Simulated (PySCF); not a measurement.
**Bh(75+): ionisation energy**

Bh(75+) [Ar] 3d10 4s2 4p2 (3P) → Bh(76+) [Ar] 3d10 4s2 4p1 (2P), as a difference of total energies. Computed with PySCF 2.14 in an even-tempered Gaussian basis (17 s from 14 bohr⁻², ratio 2.5; 14 p from 19 bohr⁻², ratio 2.5; 7 d from 33 bohr⁻², ratio 2.5; 4 f from 85 bohr⁻², ratio 2.7; 4 g from 130 bohr⁻², ratio 2.7), with scalar relativity by spin-free X2C-1e. Correlated levels: outer shells: [Ne] frozen; virtual orbitals above 40 to 60 times the deepest correlated orbital energy dropped. The calculations carry no spin-orbit coupling.

```json
{"method": "UHF", "ionisation energy (eV)": "6128.1"}
{"method": "LDA", "ionisation energy (eV)": "6130.5"}
{"method": "PBE", "ionisation energy (eV)": "6130.0"}
{"method": "r2SCAN", "ionisation energy (eV)": "6130.2"}
{"method": "revPBE", "ionisation energy (eV)": "6129.6"}
{"method": "MP2 (outer shells)", "ionisation energy (eV)": "6129.3"}
{"method": "SCS-MP2 (outer shells)", "ionisation energy (eV)": "6129.1"}
```

**Question.** Estimate what B3LYP gives.

**Answer.** 6130.8 eV, closest to LDA among the rows shown.

**Question.** Estimate what PBE0 gives.

**Answer.** 6129.8 eV, closest to PBE among the rows shown.

Spin-orbit coupling is strong in these open shells (close to jj coupling). The scalar numbers leave it out and a first-order estimate fails, so it can dominate the gap to the real levels.

Breit and QED terms and the two-electron picture change are absent.

For comparison: 6650 ± 100 eV (theoretical estimate listed by NIST; NIST Atomic Spectra Database, ionization energies).
